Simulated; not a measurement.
Computed with an electronic-structure code on PBE0-D4/def2-TZVP structures; ΔE is electronic, products minus reactants. CCSD(T)/CBS adds triple-zeta CCSD(T) − MP2 to the extrapolated MP2 energy (def2 sets, frozen cores). Functionals use def2-TZVPP. For Ga, Se outer-core shells are correlated without core-valence functions, which leaves a few kJ/mol of doubt a bond. Scalar relativity is left out up to krypton. One conformer a species, not always the lowest.

Consider the ligand exchange at a Ga–Se bond: `[CH3][GaH][SeH]` + `OCF` → `[CH3][GaH][O]CF` + H₂Se.

`[CH3][GaH][SeH]`:

```xyz
8

C    -0.242   -0.207    1.135
Ga    0.233   -0.613   -0.723
Se    0.399    1.110   -2.287
H    -0.996   -0.909    1.498
H    -0.619    0.810    1.242
H     0.643   -0.317    1.767
H     0.542   -2.028   -1.316
H     0.042    2.153   -1.316
```

`OCF`:

Z-matrix (Å, degrees):
```
C
F 1 1.381
O 1 1.370 2 111.1
H 1 1.091 2 107.8 3 -117.4
H 1 1.096 2 106.3 3 123.2
H 3 0.962 1 109.3 2 70.7
```

`[CH3][GaH][O]CF`:

Z-matrix (Å, degrees):
```
C
Ga 1 1.953
H 1 1.090 2 112.0
H 1 1.092 2 110.3 3 -121.7
H 1 1.092 2 109.0 3 120.7
O 2 1.817 1 117.5 3 165.8
H 2 1.557 1 132.5 3 -12.5
C 6 1.355 2 121.7 1 11.9
F 8 1.397 6 110.6 2 53.2
H 8 1.095 6 110.0 2 170.5
H 8 1.100 6 113.5 2 -65.0
```

H₂Se:

Z-matrix (Å, degrees):
```
Se
H 1 1.467
H 1 1.467 2 91.2
```

```
 level  ΔE (kJ/mol)
r2SCAN         43.3
  PBE0         52.1
```

Q: What does CCSD(T)/CBS give? (Best estimate.)

A: Computed: +43.8 kJ/mol. The listed levels differ from it by -0.5, 8.3 kJ/mol.

Largest T1 diagnostic among the species: 0.013.

From PBE to PBE0 (25 % exact exchange), in def2-TZVPP and without D4, ΔE moves by +3.5 kJ/mol.

CCSD(T)/CBS has its own doubt, a few kJ/mol and more with outer-core shells, so smaller differences from it don't rank the levels.

Wall times of runs on species here (3 to 11 atoms): PBE0-D4/def2-TZVPP single point (4 runs), 0.56 to 3.9 s each; PBE0-D4/def2-TZVP relaxation (4 runs), 3.7 to 87 s each; CCSD(T)/def2-TZVPP single point (4 runs), 1.4 s to 5.2 min each; PBE0-D4/def2-TZVP vibrational analysis (3 runs), 4.5 to 46 s each. They ran on 2 to 4 threads of various AMD EPYC, Arm Neoverse and Intel Xeon processors (where recorded). Some hosts were shared, and the program was a development build.
